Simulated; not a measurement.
All-electron atom: Tb I in [Xe] 4f8.5 6s2 6p0.5 (fractional occupations, a model configuration). All-electron calculation, Dirac Kohn-Sham, PBE, spin-unpolarised, spherical densities, point nucleus; open shells are shared between the two j in proportion to 2j + 1. Program: a radial shooting solver on a logarithmic mesh with Libxc functionals.

Unscreened Slater integrals over Kohn-Sham orbitals (eV). Large and small components are both included.

F0(6p3/2,6p3/2): 4.4300
F2(6p3/2,6p3/2): 2.3588
F0(6p3/2,6p1/2): 4.5724
G2(6p3/2,6p1/2): 2.4146
F0(6p3/2,6s1/2): 5.0788
G1(6p3/2,6s1/2): 2.8888
F0(6p3/2,4f7/2): 5.8793
F2(6p3/2,4f7/2): 0.54406
G2(6p3/2,4f7/2): 0.13678
G4(6p3/2,4f7/2): 0.12096
F0(6p1/2,6p1/2): 4.7331
F0(6p1/2,6s1/2): 5.3174
G1(6p1/2,6s1/2): 3.2844
F0(6p1/2,4f7/2): 6.2637
G4(6p1/2,4f7/2): 0.13856
F0(6s1/2,6s1/2): 6.2626
F0(6s1/2,4f7/2): 8.1784
G3(6s1/2,4f7/2): 0.28279
F0(4f7/2,4f7/2): 29.350
F2(4f7/2,4f7/2): 13.596
F4(4f7/2,4f7/2): 8.4641
F6(4f7/2,4f7/2): 6.0711

The calculation behind this took 0.16 s of wall time on one thread (processor not recorded).
